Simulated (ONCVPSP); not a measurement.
**Before and after: ONCV potential for Po**

* Element: Po (Z = 84)
* Generator: ONCVPSP 4.0.1
* Type: optimised norm-conserving Vanderbilt (ONCV)
* Functional: LDA (Perdew-Zunger)
* Relativity: scalar-relativistic
* Frozen core: [Kr] 4d10 4f14
* Valence charge: 24
* Reference configuration: 5s2 5p6 5d10 6s2 6p2 (charge +2)
* Partial waves: 5s+6s: rc 1.20 bohr, ncon 4, nbas 7, qcut 7.8 1/bohr, 2 projectors; 5p+6p: rc 1.80 bohr, ncon 4, nbas 7, qcut 6.5 1/bohr, 2 projectors; 5d: rc 1.20 bohr, ncon 4, nbas 8, qcut 11.4 1/bohr, local
* Local potential: the d channel
* Core correction: polynomial model core, fcfact 0.5

Change: d: qcut 12.4.

Cutoffs: the cutoffs (Ha) at which the residual kinetic energy of the hardest occupied pseudo-wave falls to 1 and 0.1 mHa per electron; they do not see the model core or the augmentation charge, which bear on the density cutoff. Errors are all-electron minus pseudo energies relative to the spin-unpolarised reference configuration.

Question: How do hardness, ghosts and transferability respond?

Answer: The potential gets neither clearly harder nor softer (53 Ha and 97 Ha → 53 Ha and 97 Ha); the s channel sets the loose cutoff, while the largest relative change is in d, which becomes harder; the errors of the 4 common tests hardly move; neither file shows a bound ghost.

| quantity | base | changed |
| --- | --- | --- |
| cutoff, loose | 53 Ha | 53 Ha |
| cutoff, tight | 97 Ha | 97 Ha |
| loose cutoff by channel | s 53 Ha, p 19 Ha, d 39 Ha | s 53 Ha, p 19 Ha, d 45 Ha |
| bound ghosts | none | none |
| GHOST(+) flags under 300 eV | none | none |
| error for 5s2 5p6 5d10 6s2 6p4, meV [ΔE -26.72 eV] | +14 | +13 |
| error for 5s2 5p6 5d10 6s2 6p3, meV [ΔE -17.28 eV] | +9.0 | +8.7 |
| error for 5s2 5p6 5d10 6s2 6p1, meV [ΔE 25.87 eV] | -14 | -14 |
| error for 5s2 5p5 5d10 6s2 6p4, meV [ΔE 87.17 eV] | -171 | -174 |
| s: phases at 1.22 bohr within 0.05 rad from the reference energy up to (Ha; the scan ends near 5) | to the end of the scan | to the end of the scan |
| p: phases at 1.83 bohr within 0.05 rad from the reference energy up to (Ha; the scan ends near 5) | 3.3 | 3.6 |
| d: phases at 1.22 bohr within 0.05 rad from the reference energy up to (Ha; the scan ends near 5) | to the end of the scan | to the end of the scan |
| rms error of d²Exc/dni dnj with the model core, mHa | 0.75 | 0.76 |

The phases are scanned on a grid, which can step over a narrow ghost, so a range of agreement may be shorter than given.

Of two timed runs behind this, the shorter took 5 s of wall time and the longer 5.1 s, on one thread (processor not recorded).
